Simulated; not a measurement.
Reactions of C₂H₇BrO₂Si (`CO[SiH](Br)OC`).

Program: an electronic-structure code. Geometries: PBE0-D4/def2-TZVP. ΔE: electronic, gas phase. CCSD(T)/CBS adds triple-zeta CCSD(T) − MP2 to the extrapolated MP2 energy (def2 sets, frozen cores). This one scheme is used for every species. DFT in def2-TZVPP. Elements past krypton have def2 core potentials. For Ag, Br, I, In, Sn, W outer-core shells are correlated without core-valence functions, which leaves a few kJ/mol of doubt a bond. Scalar relativity is left out up to krypton. Each species was taken in one conformer, which may not be the lowest.

```csv
reaction,HF/CBS(def2) (eV),r2SCAN-D4 (eV)
`CO[SiH](Br)OC` + `[OH][In]([Cl])[Cl]` → `CO[SiH](Cl)OC` + `[OH][In]([Cl])[Br]`,-0.30,-0.26
`CO[SiH](Br)OC` + `[OH][Sn]([OH])([F])[F]` → `C[O][Sn]([OH])([F])[F]` + `CO[SiH](O)Br`,0.04,0.03
`CO[SiH](Br)OC` + `[SiH3]OB(S)O[SiH3]` → `CO[SiH](Br)O[SiH3]` + `COB(S)O[SiH3]`,-0.29,-0.28
`CO[SiH](Br)OC` + `[NH]=[W](=[NH])([NH2])[OH]` → `CO[SiH](N)Br` + `C[O][W](=[NH])(=[NH])[OH]`,0.15,0.08
`CO[SiH](Br)OC` + propene → `C=CC[SiH](OC)OC` + HBr,1.23,1.09
`CO[SiH](Br)OC` + `OC1(F)C=C1` → `COC1(F)C=C1` + `CO[SiH](O)Br`,-0.13,-0.16
`CO[SiH](Br)OC` + `N[Si]O` → `CO[Si]N` + `CO[SiH](O)Br`,-0.09,-0.12
`CO[SiH](Br)OC` + `Cc1ccccn1` → `Cc1ccc(C)nc1` + `CO[SiH](O)Br`,-0.54,-0.71
`CO[SiH](Br)OC` + `[Ag][I]` → `CO[SiH](I)OC` + `[Br][Ag]`,0.41,0.38
```

Task: Give the CCSD(T)/CBS values in the same order. (Estimate.)

Result: Computed: -0.26, 0.02, -0.30, 0.14, 1.09, -0.16, -0.10, -0.71, 0.39 eV.

Largest T1 diagnostic: 0.020, for `[NH]=[W](=[NH])([NH2])[OH]`.

Wall times of runs on species here (2 to 20 atoms): PBE0-D4/def2-TZVPP single point (25 runs), 0.5 to 14 s each on 2 to 4 threads, plus one NVIDIA H100 GPU for 9 of the runs; PBE0-D4/def2-TZVP vibrational analysis (14 runs), 3.5 s to 4 min each on 2 to 4 threads, plus one NVIDIA H100 GPU for 2 of the runs. They ran on various AMD EPYC, Arm Neoverse and Intel Xeon processors (where recorded). Some hosts and some GPUs were shared with other jobs. The program was a development build.
